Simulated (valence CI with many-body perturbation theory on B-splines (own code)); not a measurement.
# Which ion has this spectrum?

A relativistic CI+MBPT calculation for an atom or ion with 23 electrons gives these levels (cm⁻¹):

| J | Parity | E | g |
| --- | --- | --- | --- |
| 5/2 | even | 0 | 1.23 |
| 5/2 | even | 1178010 | 1.31 |
| 7/2 | even | 1286141 | 1.16 |
| 11/2 | even | 1290996 | 1.08 |
| 3/2 | even | 1311863 | 1.11 |
| 9/2 | even | 1356344 | 1.12 |
| 5/2 | even | 1401489 | 1.12 |
| 7/2 | even | 1442029 | 1.05 |
| 1/2 | even | 1456275 | 1.71 |
| 3/2 | even | 1640590 | 0.80 |
| 5/2 | even | 2452504 | 1.33 |
| 11/2 | even | 2537006 | 1.09 |
| 7/2 | even | 2541744 | 1.20 |

The energies are calculated, and their last digits are not significant.

Which is it?
A. Ac66+
B. Rn63+
C. Fr64+
D. Ra65+

D. Ra65+, ground level (3d3/2^4 3d5/2) J=5/2.

Cost: the calculation behind this took 1.7 min on one thread of Intel Xeon 6975P-C (Granite Rapids). The host was shared, so the time is rough.
